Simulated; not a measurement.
Species: Fm. Configuration: [Rn] 5f12 7s2. Calculated with a radial shooting solver on a logarithmic mesh with Libxc functionals: scalar-relativistic Kohn-Sham, PBE, spin-unpolarised, spherical densities, point nucleus.

Unscreened Slater integrals over Kohn-Sham orbitals (hartree).

\begin{tabular}{lr}
integral & value \\ \hline
F0(7s,7s) & 0.23487 \\
F0(7s,5f) & 0.30162 \\
G3(7s,5f) & 0.014543 \\
F0(7s,6p) & 0.29354 \\
G1(7s,6p) & 0.027908 \\
F0(7s,6s) & 0.29970 \\
G0(7s,6s) & 0.0092584 \\
F0(5f,5f) & 0.82025 \\
F2(5f,5f) & 0.39976 \\
F4(5f,5f) & 0.25925 \\
F6(5f,5f) & 0.18982 \\
F0(5f,6p) & 0.63660 \\
F2(5f,6p) & 0.27278 \\
G2(5f,6p) & 0.17738 \\
G4(5f,6p) & 0.12980 \\
F0(5f,6s) & 0.75392 \\
G3(5f,6s) & 0.23117 \\
F0(6p,6p) & 0.55985 \\
F2(6p,6p) & 0.30396 \\
F0(6p,6s) & 0.62146 \\
G1(6p,6s) & 0.37241 \\
F0(6s,6s) & 0.71896 \\
\end{tabular}

Derived for the open shells (J is the average intra-shell exchange parameter used in DFT+U). 5f: F4/F2 = 0.649, F6/F2 = 0.475, J = (286 F2 + 195 F4 + 250 F6)/6435 = 0.03300 hartree.

Run time: the run behind this took 0.22 s of wall time on one thread (processor not recorded).
